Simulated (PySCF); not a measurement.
Run record: geometry optimisation, `[GeH3][GeH]([GeH3])[CH2]Cl`.

Method: PBE0-D3(BJ)/def2-SVP geometry optimisation, gas phase (PySCF 2.14.0). Start geometry: GFN2-xTB. The input is one job of a driver script: a line of settings, then coordinates in Å.

Input:
```
{"job": {"xc": "PBE0", "basis": "def2-SVP", "d3": "d3bj", "grid": 1, "kind": "geom"}, "charge": 0, "multiplicity": 1}
Cl    -0.812314    -1.019384     1.951240
C     -0.792298    -1.680441     0.298509
Ge    -0.039516    -0.154228    -0.732776
Ge    -1.465573     1.667896    -0.117573
Ge     2.252740    -0.034509    -0.052785
H     -1.813474    -1.953344     0.044555
H     -0.176283    -2.576272     0.312579
H     -0.150087    -0.525840    -2.216960
H     -2.856983     1.208580     0.196636
H     -1.614480     2.722684    -1.175228
H     -0.979723     2.394620     1.098204
H      2.736718    -1.344499     0.494303
H      3.208682     0.322277    -1.152018
H      2.501914     0.971987     1.029149
```

Output:
```
step   0  E = -6732.79243952  max force = 0.015416
step   1  E = -6732.80033577  max force = 0.004715
step   2  E = -6732.80078113  max force = 0.001444
step   3  E = -6732.80088835  max force = 0.000507
step   4  E = -6732.80100397  max force = 0.001228
step   5  E = -6732.80105990  max force = 0.001102
step   6  E = -6732.80110863  max force = 0.000670
step   7  E = -6732.80114265  max force = 0.000721
step   8  E = -6732.80118552  max force = 0.001186
step   9  E = -6732.80123069  max force = 0.001217
step  10  E = -6732.80126859  max force = 0.000598
step  11  E = -6732.80129335  max force = 0.000364
step  12  E = -6732.80131270  max force = 0.000545
step  13  E = -6732.80133339  max force = 0.000659
step  14  E = -6732.80134912  max force = 0.000376
step  15  E = -6732.80135569  max force = 0.000191
optimisation converged
```

Energies in Eh; «max force» is the largest Cartesian gradient component in Eh/bohr.

Q: Give the first gradient maximum in eV/Å.

A: With 1 Eh/bohr = 51.422 eV/Å, 0.793 eV/Å.

Q: How much energy does the optimisation release, in kJ/mol?

A: E(step 0) − E(last step) = 0.008916 Eh, which is 23.4 kJ/mol.

In short: final energy -6732.80136 Eh after 15 steps; dipole 1.44 D.

Q: Where do the atoms end?

A: 0.288 Å rms from the input after alignment:
```
atom  x, y, z in Å
Cl1   -0.8505   -1.0963    2.1928
C2    -0.9266   -1.6493    0.4925
Ge3   -0.0767   -0.2837   -0.6583
Ge4   -1.3093    1.7783   -0.3477
Ge5    2.2359   -0.0959    0.0444
H6    -1.9838   -1.7971    0.2323
H7    -0.4074   -2.6153    0.4275
H8    -0.1689   -0.7683   -2.1246
H9    -2.8219    1.4838   -0.3402
H10   -1.0048    2.7568   -1.4981
H11   -0.9210    2.4436    0.9826
H12    2.8179   -1.5005    0.2955
H13    3.0711    0.5954   -1.0499
H14    2.3392    0.7279    1.3385
```

Time: 2.7 min wall. Hardware: x86-64 server, one thread, on a shared host.
Labels such as C1 count atoms from 1, the log's own numbers from 0.
